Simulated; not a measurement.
```yaml
crystal:
  periodic: [false, false, false]
  atoms:
    - {symbol: Li, position_ang: [0.829338, 0.912933, -2.909893]}
    - {symbol: F, position_ang: [0.948424, 2.000195, -1.509927]}
    - {symbol: Li, position_ang: [-0.867881, 1.913433, -1.518045]}
    - {symbol: F, position_ang: [-0.979818, 0.968990, -3.029945]}
    - {symbol: Li, position_ang: [-0.885426, -0.795959, -2.750505]}
    - {symbol: F, position_ang: [0.942196, -0.862277, -2.752188]}
    - {symbol: Li, position_ang: [1.626786, -1.408446, -1.224540]}
    - {symbol: F, position_ang: [2.272109, -0.248453, 0.000660]}
    - {symbol: Li, position_ang: [1.719051, 1.455207, 0.000650]}
    - {symbol: F, position_ang: [0.947552, 1.999922, 1.510883]}
    - {symbol: Li, position_ang: [-0.868763, 1.913162, 1.517932]}
    - {symbol: F, position_ang: [-1.669889, 1.417022, -0.000334]}
    - {symbol: Li, position_ang: [-2.166791, -0.307892, -0.000628]}
    - {symbol: F, position_ang: [-1.674245, -1.440667, -1.320636]}
    - {symbol: Li, position_ang: [-0.891459, -2.390140, -0.000494]}
    - {symbol: F, position_ang: [0.868102, -2.498450, 0.000001]}
    - {symbol: Li, position_ang: [1.626121, -1.408752, 1.225218]}
    - {symbol: F, position_ang: [-1.675055, -1.440994, 1.319396]}
    - {symbol: Li, position_ang: [0.827653, 0.912295, 2.910500]}
    - {symbol: F, position_ang: [-0.981576, 0.968331, 3.029519]}
    - {symbol: Li, position_ang: [-0.887022, -0.796570, 2.749826]}
    - {symbol: F, position_ang: [0.940603, -0.862888, 2.752559]}
basis:
  gaussian: {orbitals: def2-TZVP}
magnetization: {spin_polarized: true, initial_magnetization: 2}
hamiltonian: {xc: pbe0, dispersion: d4}
scf: {omitted_lower_state_checks: [starts]}
output: {orbitals: {seedname: orbitals}}
```

```sh
$ dft run in.yaml --threads 4 --pin off --events-out ev --progress --plain --max-ram 6963MiB
```

Does this run fit into the memory that it is given?

No. It has 495 basis functions, and the program plans for 9 GiB where 7 GiB are given.

The PBE0-D4/def2-TZVP single point behind this (22 atoms in its input) lasted 13 s of wall time on 4 threads of Arm Neoverse V2. The host was shared, so the time is rough. The program was a development build.
